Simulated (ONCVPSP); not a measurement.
**Logarithmic derivatives: S, ONCV**

sulfur (S), optimised norm-conserving Vanderbilt (ONCV), made with ONCVPSP 4.0.1 (PBE, scalar-relativistic). Core [Ne], reference 3s2 3p4. Waves: 3s: rc 1.20 bohr, ncon 4, nbas 7, qcut 5.2 1/bohr, 3 projectors, debl 2.2 Ha; 3p: rc 1.20 bohr, ncon 3, nbas 7, qcut 7 1/bohr, local. Local part: the p channel. Core correction: Teter function, fcfact 4.75, rcfact 1.05.

The phase is arctan(r·R′/R) of the radial function R(r), unwrapped; energies in Ha, scanned from -2 to 5 Ha. A pole is an energy at which the radial function vanishes at the test radius. The pseudo phase is shifted by a multiple of π to meet the all-electron one at the reference energy, and phase errors are pseudo minus all-electron; the curves can meet again beyond the range given. Levels narrower than the energy grid can be missing from the lists of poles.

```csv
channel,radius (bohr),reference energy (Ha),"poles, all-electron","poles, pseudo",unbroken range about the reference energy with phases within 0.05 rad,phase error 1 Ha above the reference energy (rad)
s,1.22,-0.63,none,none,the whole range,+0.000
p,1.22,-0.26,none,4.79,below 4.4,-0.014
```

Note: ghosts flagged at negative energy: s at -196.3 eV; GHOST(+) flags only above 600 eV. A true bound ghost makes a file unfit for plane-wave use.

Phases in the s channel:

| E (Ha) | all-electron | pseudo |
| --- | --- | --- |
| -1.98 | 0.555 | 0.555 |
| -1.62 | 0.353 | 0.353 |
| -1.26 | 0.102 | 0.102 |
| -0.90 | -0.180 | -0.180 |
| -0.54 | -0.454 | -0.454 |
| -0.18 | -0.686 | -0.686 |
| 0.18 | -0.868 | -0.868 |
| 0.54 | -1.006 | -1.006 |
| 0.90 | -1.112 | -1.112 |
| 1.26 | -1.193 | -1.193 |
| 1.62 | -1.258 | -1.258 |
| 1.98 | -1.311 | -1.311 |
| 2.34 | -1.354 | -1.354 |
| 2.70 | -1.391 | -1.391 |
| 3.06 | -1.422 | -1.422 |
| 3.42 | -1.450 | -1.450 |
| 3.78 | -1.474 | -1.474 |
| 4.14 | -1.496 | -1.496 |
| 4.50 | -1.516 | -1.516 |
| 4.86 | -1.535 | -1.535 |

Time and hardware: the ONCVPSP run behind this took 3.7 s of wall time on one thread (processor not recorded).
